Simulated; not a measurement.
A nudged elastic band was laid between two geometries of BFH$_{5}$NSi (9 atoms, charge 0, multiplicity 1).

These are results of RKS PBE-D4/6-31G*, not measurements.

```json
{"movable images": "5", "climbing image": "yes", "spring": "5.0 eV/Å²", "optimiser": "quadratic models (default)", "start path": "through a guess of the saddle point", "force threshold": "0.05 eV/Å", "iteration limit": "60", "end points": "relaxed"}
```

Initial state:

```xyz
9
Properties=species:S:1:pos:R:3
N -0.394 1.560 0.166
B 0.033 0.368 0.758
Si 0.271 -1.247 -0.434
F -0.537 -2.562 0.112
H -0.502 2.436 0.678
H -0.636 1.646 -0.822
H 0.273 0.382 1.940
H -0.230 -0.946 -1.831
H 1.723 -1.637 -0.568
```

Final state:

```xyz
9
Properties=species:S:1:pos:R:3
N -0.740 1.301 0.502
B 0.477 0.627 0.380
Si 0.393 -1.181 -0.502
F -1.188 -1.439 -0.889
H -0.846 2.223 0.926
H -1.619 0.903 0.167
H 1.478 1.155 0.798
H 1.203 -1.278 -1.770
H 0.842 -2.312 0.389
```

Question: Which bonds break or form, and what moves?

Answer: No bond is made or broken. The dihedral N1–B2–Si3–H9 goes from 112 to -119°.

Question: What energy profile does the band end with?

Answer: The run converged. The highest image is number 3 of 0 to 6, 0.040 eV above the first end and 0.115 eV above the last; the last end lies 0.075 eV below the first. A vibrational analysis at the climbing image gives one clearly imaginary mode, 97i cm⁻¹: a first-order saddle point.

```csv
image,path coordinate (Å),energy (eV),dihedral N1–B2–Si3–H9 (°)
0,0.00,0.000,112
1,0.59,0.009,131
2,1.17,0.030,151
3,1.76,0.040,170
4,2.48,0.013,-167
5,3.21,-0.043,-144
6,3.94,-0.075,-119
```

Question: What is the geometry of the highest image?

Answer: 
```xyz
9
Properties=species:S:1:pos:R:3
N -0.612 1.485 0.274
B 0.277 0.469 0.634
Si 0.346 -1.239 -0.459
F -1.022 -2.129 -0.272
H -0.697 2.366 0.783
H -1.254 1.427 -0.517
H 0.986 0.671 1.591
H 0.463 -0.930 -1.935
H 1.513 -2.119 -0.098
```

Question: What are the harmonic wavenumbers there?

Answer: 97i, 151, 247, 508, 525, 610, 623, 737, 823, 875, 898, 909, 933, 1122, 1338, 1634, 2121, 2161, 2571, 3477, 3564 cm⁻¹.

The band took 7 iterations and about 2.4 core-minutes.

The run took 2.4 min on 1 thread of Intel(R) Xeon(R) Processor @ 2.50GHz (Skylake/Cascade Lake), with other jobs on the host, peak memory 0.14 GiB.
